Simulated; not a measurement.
`[CH3][GeH]([Cl])[CH]=O` + `O=CO` → `[CH3][GeH]([OH])[Cl]` + `O=CC=O`  (formal exchange of groups at a Ge–C bond)

Program: an electronic-structure code. Geometries: PBE0-D4/def2-TZVP. ΔE: electronic, gas phase. CCSD(T)/CBS adds triple-zeta CCSD(T) − MP2 to the extrapolated MP2 energy (def2 sets, frozen cores). This one scheme is used for every species. Functionals use def2-TZVPP. For Ge outer-core shells are correlated without core-valence functions, which leaves a few kJ/mol of doubt a bond. Scalar relativity is left out up to krypton. One conformer a species, not always the lowest.

`[CH3][GeH]([Cl])[CH]=O`:

Z-matrix (Å, degrees):
```
C
Ge 1 1.937
H 1 1.090 2 110.3
H 1 1.091 2 109.0 3 120.1
H 1 1.090 2 109.6 3 -120.5
Cl 2 2.165 1 109.7 3 68.7
C 2 2.007 1 110.6 3 -175.6
H 2 1.538 1 113.7 3 -50.5
O 7 1.200 2 120.6 1 39.0
H 7 1.114 2 118.5 1 -140.3
```

`O=CO`:

Z-matrix (Å, degrees):
```
C
O 1 1.194
O 1 1.335 2 125.1
H 1 1.099 2 125.1 3 -180.0
H 3 0.969 1 107.3 2 0.0
```

`[CH3][GeH]([OH])[Cl]`:

Z-matrix (Å, degrees):
```
C
Ge 1 1.936
H 1 1.090 2 110.0
H 1 1.091 2 109.7 3 120.3
H 1 1.090 2 109.7 3 -119.6
O 2 1.770 1 112.1 3 179.9
Cl 2 2.165 1 107.0 3 61.9
H 2 1.530 1 116.5 3 -59.2
H 6 0.960 2 113.1 1 -65.0
```

`O=CC=O`:

Z-matrix (Å, degrees):
```
C
C 1 1.519
O 1 1.197 2 121.5
H 1 1.108 2 114.8 3 -180.0
O 2 1.197 1 121.5 3 180.0
H 2 1.108 1 114.8 3 -0.0
```

CCSD(T)/CBS gives -4.9 kcal/mol.

(1) Another level gave -5.0 kcal/mol. Which?
A. CCSD/def2-TZVPP
B. PBE-D4/def2-TZVPP
C. PBE0-D4/def2-TZVPP
D. B2PLYP/def2-TZVPP

Largest T1 diagnostic among the species: 0.016.

Answers

(1) A. CCSD/def2-TZVPP -5.0, PBE0-D4 -0.7, PBE-D4 1.0, B2PLYP -3.5 kcal/mol.

In def2-TZVPP, CCSD(T) changes the Hartree–Fock value by +1.8 kcal/mol (the triples alone add +0.5 kcal/mol) and MP2 changes it by +1.5 kcal/mol. From PBE to PBE0 (25 % exact exchange), in def2-TZVPP and without D4, ΔE moves by −1.7 kcal/mol.

CCSD(T)/CBS has its own doubt, a few kJ/mol and more with outer-core shells, so smaller differences from it don't rank the levels.

Wall times of runs on species here (5 to 10 atoms): PBE-D4/def2-TZVPP single point (4 runs), 0.45 to 2.3 s each; PBE0-D4/def2-TZVPP single point (4 runs), 0.45 to 3.1 s each; PBE0-D4/def2-TZVP relaxation (4 runs), 2.5 to 75 s each; PBE0-D4/def2-TZVP vibrational analysis (3 runs), 13 s to 1.8 min each; CCSD(T)/def2-TZVPP single point (4 runs), 4 s to 3.3 min each. They ran on 2 to 4 threads of various AMD EPYC, Arm Neoverse and Intel Xeon processors. The hosts were shared, and the program was a development build.
